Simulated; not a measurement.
Reactions of `CNBOCF`.

Gas-phase electronic energies from the program, PBE0-D4/def2-TZVP geometries. CBS: MP2 limit from def2 TZ/QZ plus the TZ coupled-cluster correction, frozen cores. This one scheme is used for every species. Elements past krypton have def2 core potentials. For Ga, Ge, In outer-core shells are correlated without core-valence functions, which leaves a few kJ/mol of doubt a bond. Scalar relativity is left out up to krypton. One conformer a species, not always the lowest.

Order these by ΔE at CCSD(T)/CBS, lowest first. (An estimate is asked.)
A. `CNBOCF` + `[CH3][InH][Cl]` → `BOCF` + `C[NH][In]([CH3])[Cl]`
B. `CNBOCF` → `CN(C)B(O)F`
C. `CNBOCF` + `OB(S)[SiH2][SiH3]` → `CNBB(O)S` + `FCO[SiH2][SiH3]`
D. `CNBOCF` + `[CH3][GaH][Cl]` → `CNBCl` + `[CH3][GaH][O]CF`
E. `CNBOCF` + `[F][GeH2][SiH2]S` → `FCOB[SiH2]S` + `C[NH][GeH2][F]`
F. `CNBOCF` + `O[SiH3]` → `FCOBO[SiH3]` + CH₃NH₂
G. `CNBOCF` + SiH₄ → `FCOB[SiH3]` + CH₃NH₂
H. `CNBOCF` + `[AlH2][O][SiH3]` → `FCOBO[SiH3]` + `C[NH][AlH2]`

B (-206.9 kJ/mol), F (-14.8 kJ/mol), C (+35.8 kJ/mol), H (+50.8 kJ/mol), D (+73.7 kJ/mol), A (+106.8 kJ/mol), E (+130.4 kJ/mol), G (+152.7 kJ/mol).

Largest T1 diagnostic: 0.014, for `OB(S)[SiH2][SiH3]`.

Wall-clock times of runs on species here: PBE0-D4/def2-TZVP vibrational analysis (14 runs), 9 s to 4.1 min each. They ran on 2 to 4 threads of various AMD EPYC, Arm Neoverse and Intel Xeon processors (where recorded), plus one NVIDIA H100 GPU for one of the runs. Some shared hosts and GPUs; development build.
